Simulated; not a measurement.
Program: an electronic-structure code. Geometries: PBE0-D4/def2-TZVP. ΔE: electronic, gas phase. CBS: MP2 limit from def2 TZ/QZ plus the TZ coupled-cluster correction, frozen cores. Functionals use def2-TZVPP. B3LYP here is the variant with VWN-RPA as its local correlation; programs differ in this. For Ga outer-core shells are correlated without core-valence functions, which leaves a few kJ/mol of doubt a bond. Scalar relativity is left out up to krypton. One conformer a species, not always the lowest.

Reaction (redistribution): `C[O][GaH][SH]` + `CS[SiH](F)[SiH3]` → `[SiH3][GaH][SH]` + `CO[SiH](F)SC`

`C[O][GaH][SH]`:

Z-matrix (Å, degrees):
```
C
O 1 1.402
H 1 1.098 2 112.4
H 1 1.094 2 108.5 3 118.9
H 1 1.098 2 112.4 3 -122.2
Ga 2 1.780 1 124.3 3 61.2
S 6 2.200 2 117.7 1 -0.1
H 6 1.547 2 118.2 1 180.0
H 7 1.344 6 93.8 2 0.0
```

`CS[SiH](F)[SiH3]`:

Z-matrix (Å, degrees):
```
C
S 1 1.818
H 1 1.089 2 106.7
H 1 1.089 2 110.8 3 118.7
H 1 1.089 2 110.8 3 -118.7
Si 2 2.109 1 101.2 3 -171.8
Si 6 2.341 2 107.1 1 167.1
F 6 1.608 2 112.0 1 -72.4
H 6 1.487 2 108.8 1 43.2
H 7 1.486 6 110.1 2 48.0
H 7 1.487 6 109.0 2 -71.9
H 7 1.487 6 110.0 2 168.5
```

`[SiH3][GaH][SH]`:

Cartesian coordinates in Å:
```
Si 1.236 -0.334 -0.322
Ga -0.765 0.029 0.960
S -2.537 0.854 -0.060
H 1.040 0.076 -1.739
H 1.617 -1.773 -0.297
H 2.368 0.451 0.243
H -1.003 -0.249 2.482
H -1.956 0.945 -1.267
```

`CO[SiH](F)SC`:

Z-matrix (Å, degrees):
```
C
O 1 1.414
H 1 1.093 2 110.4
H 1 1.094 2 111.6 3 121.3
H 1 1.090 2 108.0 3 -119.0
Si 2 1.617 1 127.4 3 -79.3
S 6 2.113 2 109.4 1 -54.4
F 6 1.600 2 111.6 1 64.8
H 6 1.474 2 107.4 1 -179.1
C 7 1.820 6 99.1 2 168.7
H 10 1.089 7 106.5 6 179.6
H 10 1.088 7 110.8 6 -61.6
H 10 1.090 7 111.2 6 61.3
```

| level | ΔE (kJ/mol) | difference from CCSD(T)/CBS |
| --- | --- | --- |
| PBE-D4 | -70.7 | 11.3 |
| r2SCAN-D4 | -79.0 | 3.0 |
| PBE0-D4 | -78.5 | 3.5 |
| B3LYP-D4 | -81.0 | 1.0 |
| ωB97X-V | -78.2 | 3.8 |
| ωB97M-V | -86.0 | -4.0 |
| B2PLYP | -80.3 | 1.7 |
| PBE | -70.9 | 11.1 |
| r2SCAN | -79.0 | 3.0 |
| PBE0 | -78.7 | 3.3 |
| B3LYP | -81.4 | 0.6 |
| HF/def2-TZVPP | -92.1 | -10.1 |
| MP2/def2-TZVPP | -79.6 | 2.4 |
| SCS-MP2/def2-TZVPP | -79.4 | 2.6 |
| CCSD/def2-TZVPP | -82.3 | -0.3 |
| CCSD(T)/def2-TZVPP | -79.4 | 2.6 |
| HF/def2-QZVPP | -92.3 | -10.3 |
| MP2/def2-QZVPP | -81.2 | 0.8 |
| SCS-MP2/def2-QZVPP | -80.6 | 1.4 |
| HF/CBS(def2) | -92.4 | -10.4 |
| MP2/CBS(def2) | -82.2 | -0.2 |
| CCSD/CBS(def2) | -85.0 | -3.0 |
| CCSD(T)/CBS | -82.0 | 0 |

Largest T1 diagnostic among the species: 0.014.

From PBE to PBE0 (25 % exact exchange), in def2-TZVPP and without D4, ΔE moves by −7.9 kJ/mol. In def2-TZVPP, CCSD(T) changes the Hartree–Fock value by +12.7 kJ/mol (the triples alone add +2.9 kJ/mol) and MP2 changes it by +12.5 kJ/mol.

CCSD(T)/CBS has its own doubt, a few kJ/mol and more with outer-core shells, so smaller differences from it don't rank the levels.

Wall times of runs on species here (8 to 13 atoms): PBE-D4/def2-TZVPP single point (4 runs), 2.3 to 3.8 s each on 2 to 4 threads, plus one NVIDIA H100 GPU for one of the runs; r2SCAN-D4/def2-TZVPP single point (4 runs), 3.4 to 5.5 s each on 2 to 4 threads, plus one NVIDIA H100 GPU for one of the runs; B97M-V/def2-TZVPP single point (2 runs), 9.5 s each on 2 to 4 threads; wB97M-V/def2-TZVPP single point (4 runs), 5.5 to 14 s each on 2 to 4 threads, plus one NVIDIA H100 GPU for one of the runs; PBE0-D4/def2-TZVP relaxation (4 runs), 32 to 83 s each on 2 to 4 threads, plus one NVIDIA H100 GPU for one of the runs; PBE0-D4/def2-TZVP vibrational analysis (2 runs), 2.3 to 2.4 min each on 2 to 4 threads. They ran on various AMD EPYC and Intel Xeon processors (where recorded). Some hosts and some GPUs were shared with other jobs. The program was a development build.
